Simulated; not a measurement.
Coupled-cluster diagnostics for (H2Al-mu-Et)2 (C4H14Al2).

Geometry of the singlet (PBE0-D4/def2-SVP):

```xyz
20

Al    1.4499   -0.2519    0.0336
Al   -1.0724   -0.4563   -0.0654
C     0.0509    0.3359    1.5788
C    -0.7493   -0.4034    2.6618
C     0.2627   -0.3287   -1.7520
C     0.1902    0.9977   -2.5139
H     2.3721    1.0191   -0.1976
H     1.9966   -1.6930    0.4186
H    -2.1980    0.6262   -0.3466
H    -1.3738   -1.9956    0.1919
H     1.0819    0.4399    1.9830
H    -0.2769    1.3877    1.4956
H    -1.8240   -0.4750    2.4175
H    -0.6849    0.1111    3.6336
H    -0.3865   -1.4338    2.7906
H     1.1637   -0.8982   -2.0677
H    -0.5135   -1.0276   -2.1303
H     1.0155    1.6675   -2.2300
H     0.2433    0.8471   -3.6037
H    -0.7475    1.5313   -2.2977
```

Correlated methods freeze 14 core orbitals. Another isomer (singlet) lies 1.86 eV lower at PBE0-D4/def2-TZVP; other spin states weren't run for this one.

Question: Estimate the CCSD(T) correlation energy, the shares of MP2 and (T), T1 and the reference's ⟨S²⟩ for: charge 0, singlet, own geometry in def2-SVP; and the rough time on 4 threads of Arm Neoverse V2 on a shared host.

Answer: 
| state | basis | correlation (eV) | MP2 share (%) | (T) share (%) | T1 | ⟨S²⟩ (pure) | wall time |
| --- | --- | --- | --- | --- | --- | --- | --- |
| charge 0, singlet, own geometry | def2-SVP | -23.534 | 86.6 | 2.8 | 0.009 | 0.00 (0.00) | 30 s |
Customary marks for T1 are 0.02 (closed shells), 0.045 (open shells) and about 0.05 (3d metals). T1 stays under 0.02 throughout.
